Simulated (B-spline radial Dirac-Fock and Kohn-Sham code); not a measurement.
# Electron momentum distribution of Cm¹⁵⁺: Compton profiles

System: Cm¹⁵⁺, configuration [Xe] 4f14 5d10 5f1 6s2.

Model: the impulse approximation on Dirac-Fock densities. Program: a radial finite-basis atomic code. pz is in atomic units of momentum; subshell profiles are per electron, for a selection of subshells; open shells are spread over both j values by their weights.

```
 pz   J total   J 4s1/2   J 5p3/2   J 5d5/2   J 6s1/2
  0     5.947     0.107     0.153     0.126     0.379
0.2     5.917     0.107     0.153     0.126     0.366
0.3     5.880     0.106     0.153     0.126     0.351
0.4     5.831     0.106     0.152     0.126     0.330
0.5     5.771     0.105     0.152     0.126     0.306
0.6     5.703     0.105     0.152     0.126     0.279
0.8     5.550     0.103     0.151     0.126     0.221
  1     5.391     0.101     0.149     0.126     0.166
1.2     5.236    0.0978     0.146     0.125     0.120
1.4     5.092    0.0947     0.141     0.124    0.0868
1.6     4.956    0.0912     0.134     0.123    0.0664
1.8     4.824    0.0874     0.126     0.121    0.0561
  2     4.687    0.0834     0.116     0.117    0.0525
2.5     4.298    0.0726    0.0887     0.104    0.0512
  3     3.840    0.0614    0.0611    0.0846    0.0424
  4     2.975    0.0409    0.0243    0.0436    0.0156
  5     2.417    0.0256    0.0134    0.0176   0.00779
  7     1.814    0.0127    0.0116   0.00638   0.00564
 10     1.151    0.0113   0.00332   0.00468   0.00109
 15    0.5727   0.00467   0.00134  0.000737  0.000660
 20    0.3302   0.00133  0.000701  0.000462  0.000147
 30    0.1351  0.000949  9.97e-05  0.000245  8.07e-05
 40   0.06558  0.000320  8.81e-05  7.12e-05  2.89e-05
 60   0.02172  3.74e-05  3.13e-05  5.84e-06  3.01e-06
100  0.005283  2.56e-05  2.51e-06    < 1e-6  2.04e-06
```

J(0) = 5.947. The 6s1/2 subshell gives the largest part, 13 %.

Mean momentum ⟨p⟩ by subshell (a.u.): 1s1/2 121, 2s1/2 43.0, 2p1/2 55.5, 2p3/2 43.5, 3s1/2 21.1, 3p1/2 25.1, 3p3/2 21.5, 3d3/2 25.8, 3d5/2 24.8, 4s1/2 11.4, 4p1/2 12.8, 4p3/2 11.3, 4d3/2 12.8, 4d5/2 12.3, 4f5/2 13.6, 4f7/2 13.4, 5s1/2 5.88, 5p1/2 6.34, 5p3/2 5.70, 5d3/2 5.98, 5d5/2 5.80, 5f5/2 5.54, 5f7/2 5.47, 6s1/2 3.31.

Values without a named source are computed, but for edge energies of neutral atoms, which are taken from tables.
